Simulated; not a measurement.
Values are calculated unless marked as measured or tabulated.
Problem. Sg III, 104 electrons, occupied as [Rn] 5f14 6d3 7s1 (the NIST ground configuration). Level of theory: scalar-relativistic Kohn-Sham, PBE, spin-polarised, spherical densities, finite nucleus; open shells are filled with parallel spins first (spin-orbit coupling, left out, can overturn this in heavy ions); Fermi nuclear charge, rms radius 5.97 fm (estimated from 0.836 A^(1/3) + 0.57 fm) (a radial shooting solver on a logarithmic mesh with Libxc functionals). Some entries of the table are withheld. Estimate them.

| orbital | occ. | eigenvalue (eV) | <r^2> (bohr^2) | <r> (bohr) |
|---|---|---|---|---|
| 1s up | 1 | -165718.7 | 0.0001702 | 0.01087 |
| 1s down | 1 | -165718.7 | 0.0001702 | 0.01087 |
| 2s up | 1 | -32862.79 | 0.002493 | 0.04558 |
| 2s down | 1 | -32862.71 | 0.002493 | 0.04558 |
| 2p up | 3 | -25620.45 | 0.002455 | 0.04466 |
| 2p down | 3 | -25620.38 | 0.002455 | 0.04466 |
| 3s up | 1 | -8676.278 | 0.01609 | 0.1184 |
| 3s down | 1 | -8676.254 | 0.01609 | 0.1184 |
| 3p up | 3 | -6726.019 | 0.01853 | 0.1263 |
| 3p down | 3 | -6725.995 | 0.01853 | 0.1263 |
| 3d up | 5 | -5397.840 | 0.01569 | 0.1159 |
| 3d down | 5 | -5397.791 | 0.01569 | 0.1159 |
| 4s up | 1 | -2406.346 | 0.07227 | 0.2530 |
| 4s down | 1 | -2406.283 | 0.07227 | 0.2530 |
| 4p up | 3 | -1773.512 | 0.08872 | 0.2796 |
| 4p down | 3 | -1773.453 | 0.08872 | 0.2796 |
| 4d up | 5 | -1267.332 | 0.09568 | 0.2886 |
| 4d down | 5 | -1267.262 | 0.09568 | 0.2886 |
| 4f up | 7 | -775.8729 | 0.08818 | 0.2762 |
| 4f down | 7 | -775.8078 | 0.08818 | 0.2762 |
| 5s up | 1 | -596.8657 | 0.2861 | 0.5059 |
| 5s down | 1 | -596.7200 | 0.2862 | 0.5059 |
| 5p up | 3 | -390.1303 | 0.3767 | 0.5794 |
| 5p down | 3 | -390.0058 | 0.3767 | 0.5794 |
| 5d up | 5 | -211.3694 | 0.4966 | 0.6617 |
| 5d down | 5 | -211.2404 | 0.4961 | 0.6615 |
| 6s up | 1 | -108.9100 | 1.307 | 1.082 |
| 6s down | 1 | -108.1310 | 1.293 | 1.077 |
| 6p up | 3 | -58.8916 | 2.103 | 1.369 |
| 6p down | 3 | -57.2737 | 2.057 | 1.354 |
| 5f up | 7 | (1) | 0.8865 | 0.8641 |
| 5f down | 7 | (2) | 0.8694 | 0.8572 |
| 7s up | 1 | -22.7227 | (3) | 2.633 |
| 6d up | 3 | (4) | 4.834 | 2.053 |
| 7s down | 0 | -19.9997 | (5) | 2.652 |
| 6d down | 0 | (6) | 4.790 | 2.040 |

Solution. 
(1) 5f up eigenvalue (eV): -47.9230
(2) 5f down eigenvalue (eV): -47.5168
(3) 7s up <r^2> (bohr^2): 7.720
(4) 6d up eigenvalue (eV): -21.1472
(5) 7s down <r^2> (bohr^2): 7.840
(6) 6d down eigenvalue (eV): -18.5342

Run time: the run behind this needed 2.2 s of wall time on one thread (processor not recorded).
